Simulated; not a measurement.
Problem. Numerical settings for the uranium ion U15+, [Xe] 4f14 5d9. Method: scalar-relativistic Kohn-Sham, PBE, spin-polarised, spherical densities, point nucleus; open shells are filled with parallel spins first (spin-orbit coupling, left out, can overturn this in heavy ions); computed with a radial shooting solver on a logarithmic mesh with Libxc functionals. The defaults (mesh step 0.008 in ln r, mesh end at 40 bohr or more with all orbitals vanishing there, Anderson mixing 0.5 over 9 steps, a residual threshold with the energy settled to 1e-9 hartree or 1e-11 of itself, here a cap of 89 iterations) give E = -27915.792 hartree and 5d at -340.51 eV in 15 iterations. Times are rough (one thread of a shared host). One setting is changed at a time: mesh step in ln r 0.05; mesh step in ln r 0.08; mesh step in ln r 0.005; residual threshold 1e-16; residual threshold 1e-05; mixing 0.01; linear mixing, mixing 0.8; linear mixing, mixing 0.05; mixing history 3; iteration cap 5. Which runs fail to converge, and which converge to a wrong energy?

Solution. Not converged within the cap: mesh step in ln r 0.08; residual threshold 1e-16; linear mixing, mixing 0.05; iteration cap 5. No run marked as converged misses the energy by more than 1 mhartree.

Cost: 13 timed runs behind this (4 unconverged or failed) lasted 0.02 to 3 s of wall time each (median 0.3 s), on one thread of Arm Neoverse V2. The machines were shared with other jobs.
